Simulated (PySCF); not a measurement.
Cartesian coordinates in Å; atom numbers follow the order of the lines, from 1:
```xyz
18

C    -2.379    1.381   -0.426
C    -2.038   -0.079   -0.238
O    -0.641   -0.230   -0.258
Ge    0.131   -1.841   -0.073
Ge    2.445   -1.145   -0.160
Si    2.298    1.209   -0.506
H    -3.468    1.536   -0.412
H    -1.929    1.984    0.377
H    -1.984    1.745   -1.386
H    -2.511   -0.683   -1.039
H    -2.459   -0.445    0.722
H    -0.338   -2.454    1.268
H    -0.349   -2.747   -1.232
H     3.190   -1.851   -1.309
H     3.166   -1.485    1.158
H     3.673    1.791   -0.610
H     1.565    1.485   -1.775
H     1.599    1.842    0.649
```

Geometry: PBE0-D3(BJ)/def2-SVP; GIAO absolute shieldings from PySCF 2.14, gas phase, non-relativistic, averaged over equivalent atoms.

At PBE0/pcSseg-1 (217 basis functions, 110 s wall time on 1 thread of an Arm Neoverse N1, shared host):
| atoms | σ (ppm) |
| --- | --- |
| C2 | 117.1 |
| C1 | 163.8 |
| O3 | 303.9 |
| Ge4 | 1367.5 |
| Ge5 | 1674.3 |
| Si6 | 450.8 |
| H12/H13 | 25.95 |
| H16/H17/H18 | 27.54 |
| H14/H15 | 27.68 |
| H10/H11 | 27.70 |
| H7/H8/H9 | 30.02 |

What do these become at CAM-B3LYP/pcSseg-1?

Results:


```json
{"atoms": "C2", "σ at CAM-B3LYP/pcSseg-1": "114.9", "change": "-2.2"}
{"atoms": "C1", "σ at CAM-B3LYP/pcSseg-1": "161.7", "change": "-2.1"}
{"atoms": "O3", "σ at CAM-B3LYP/pcSseg-1": "308.9", "change": "+5.0"}
{"atoms": "Ge4", "σ at CAM-B3LYP/pcSseg-1": "1351.1", "change": "-16.4"}
{"atoms": "Ge5", "σ at CAM-B3LYP/pcSseg-1": "1654.7", "change": "-19.6"}
{"atoms": "Si6", "σ at CAM-B3LYP/pcSseg-1": "442.4", "change": "-8.4"}
{"atoms": "H12/H13", "σ at CAM-B3LYP/pcSseg-1": "26.09", "change": "+0.14"}
{"atoms": "H16/H17/H18", "σ at CAM-B3LYP/pcSseg-1": "27.70", "change": "+0.16"}
{"atoms": "H14/H15", "σ at CAM-B3LYP/pcSseg-1": "27.80", "change": "+0.12"}
{"atoms": "H10/H11", "σ at CAM-B3LYP/pcSseg-1": "27.79", "change": "+0.09"}
{"atoms": "H7/H8/H9", "σ at CAM-B3LYP/pcSseg-1": "30.06", "change": "+0.04"}
```

The largest change is at Ge5 (germanium bonded to Ge, Si, 2 H). Cost: 217 basis functions, 100 s wall time on 1 thread of an Arm Neoverse N1, shared host.

Relativistic effects, spin–orbit coupling among them, are left out; they matter for Ge and for the light atoms bonded to it.
